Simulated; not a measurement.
Gas-phase electronic energies from the program, PBE0-D4/def2-TZVP geometries. CCSD(T)/CBS is the MP2 limit (def2-TZVPP, def2-QZVPP) plus CCSD(T) − MP2 in def2-TZVPP, frozen cores. This one scheme is used for every species. Functionals use def2-TZVPP. B3LYP here is the variant with VWN-RPA as its local correlation; programs differ in this. Each species was taken in one conformer, which may not be the lowest.

Reaction (formal exchange of groups at the Si–N bond): `CN[SiH](N)N` + SiH₄ → `CN[SiH](N)[SiH3]` + NH₃

| level | ΔE (kJ/mol) | difference from CCSD(T)/CBS |
| --- | --- | --- |
| PBE-D4 | 57.8 | -20.1 |
| r2SCAN-D4 | 73.6 | -4.3 |
| PBE0-D4 | 64.9 | -13.0 |
| B3LYP-D4 | 76.0 | -1.9 |
| ωB97X-V | 77.5 | -0.4 |
| ωB97M-V | 83.9 | 6.0 |
| B2PLYP | 82.4 | 4.5 |
| PBE | 59.3 | -18.6 |
| r2SCAN | 74.2 | -3.7 |
| PBE0 | 66.6 | -11.3 |
| B3LYP | 78.5 | 0.6 |
| HF/def2-TZVPP | 96.1 | 18.2 |
| MP2/def2-TZVPP | 86.1 | 8.2 |
| SCS-MP2/def2-TZVPP | 87.8 | 9.9 |
| CCSD/def2-TZVPP | 82.1 | 4.2 |
| CCSD(T)/def2-TZVPP | 79.6 | 1.7 |
| HF/def2-QZVPP | 96.7 | 18.8 |
| MP2/def2-QZVPP | 85.4 | 7.5 |
| SCS-MP2/def2-QZVPP | 86.9 | 9.0 |
| HF/CBS(def2) | 96.7 | 18.8 |
| MP2/CBS(def2) | 84.5 | 6.6 |
| CCSD/CBS(def2) | 80.4 | 2.5 |
| CCSD(T)/CBS | 77.9 | 0 |

Largest T1 diagnostic among the species: 0.011.

From PBE to PBE0 (25 % exact exchange), in def2-TZVPP and without D4, ΔE moves by +7.3 kJ/mol. In def2-TZVPP, CCSD(T) changes the Hartree–Fock value by −16.6 kJ/mol (the triples alone add −2.5 kJ/mol) and MP2 changes it by −10.0 kJ/mol.

CCSD(T)/CBS has its own doubt, a few kJ/mol and more with outer-core shells, so smaller differences from it don't rank the levels.

Wall-clock times of runs on species here (4 to 15 atoms): B97M-V/def2-TZVPP single point (2 runs), 1.2 to 2 s each on 2 threads; MP2/def2-QZVPP single point (2 runs), 11 to 32 s each on 2 to 4 threads, plus one NVIDIA H100 GPU for one of the runs. They ran on AMD EPYC 7R13 or Arm Neoverse V1 (where recorded). Some hosts and some GPUs were shared with other jobs. The program was a development build.
